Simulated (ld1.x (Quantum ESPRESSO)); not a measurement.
**Pseudopotential generation for B (Z = 5): RRKJ, PBE, non-relativistic.**

Input for ld1.x (Quantum ESPRESSO) 7.5:

```
&input
   title='B', zed=5., rel=0, dft='PBE', iswitch=3,
   config='[He] 2s1.5 2p1.5 3d-2',
   nld=3, rlderiv=2.30, eminld=-3.0, emaxld=5.0, deld=0.02
 /
 &inputp
   pseudotype=2, tm=.false., lloc=-2, rcloc=0.75,
   nlcc=.false.,
   file_pseudopw='B.UPF', file_wfcaegen='ae.wfc', file_wfcncgen='nc.wfc', file_beta='beta', file_chi='chi'
 /
3
2S  1  0   1.50   0.00  0.95  0.95  0.0
2P  2  1   1.50   0.00  2.10  2.10  0.0
3D  3  2  -2.00   0.25  1.70  1.70  0.0
 &test
   configts(1)='2s1.5 2p1.5'
 /
```

Command:

```bash
ld1.x < B.in > B.out
```

Resulting log (shortened: banner, matrices, multipoles, cross overlaps and the repeated all-electron block are left out):

```
[... start of the log left out ...]
     final scf error:  5.0E-15 reached in  37 iterations

     Etot =     -48.976943 Ry,     -24.488471 Ha,    -666.365252 eV

     Ekin =      48.781297 Ry,      24.390649 Ha,     663.703362 eV
     Encl =    -113.175647 Ry,     -56.587823 Ha,   -1539.833118 eV
     Eh   =      22.961796 Ry,      11.480898 Ha,     312.411146 eV
     Exc  =      -7.544389 Ry,      -3.772195 Ha,    -102.646642 eV

     normalization and overlap integrals

     s(1S/1S) =  1.000000  <r> =   0.3294  <r2> =    0.1474  r(max) =   0.2103
     s(2S/2S) =  1.000000  <r> =   1.9450  <r2> =    4.5629  r(max) =   1.5152
     s(2P/2P) =  1.000000  <r> =   2.2729  <r2> =    6.6996  r(max) =   1.5731

     ------------------------ End of All-electron run ------------------------

     --------------------- Generating NC pseudopotential ---------------------

      Generating local potential from pseudized AE potential:
      Matching radius rcloc =   0.7500
      Enforcing V''(0)=0 (lloc=-2)

      Local pseudo, rcloc= 0.752 Estimated cut-off energy=    51.01 Ry
     Message from routine compute phi:
     negative determinant

      ld=   1.339050 f2ae  1.728857 faenor  0.080050
           0        1060        1059   101.04460849136581

 %%%%%%%%%%%%%%%%%%%%%%%%%%%%%%%%%%%%%%%%%%%%%%%%%%%%%%%%%%%%%%%%%%%%%%%%%%%%%%
     Error in routine compute_chi (1):
     n is too large
 %%%%%%%%%%%%%%%%%%%%%%%%%%%%%%%%%%%%%%%%%%%%%%%%%%%%%%%%%%%%%%%%%%%%%%%%%%%%%%

     stopping ...
```

The run stopped because the Bessel-function wave could not be built (negative determinant in compute_phi), and the routine for χ then failed on it.

The run took about 0.05 s on one core of a shared server CPU.
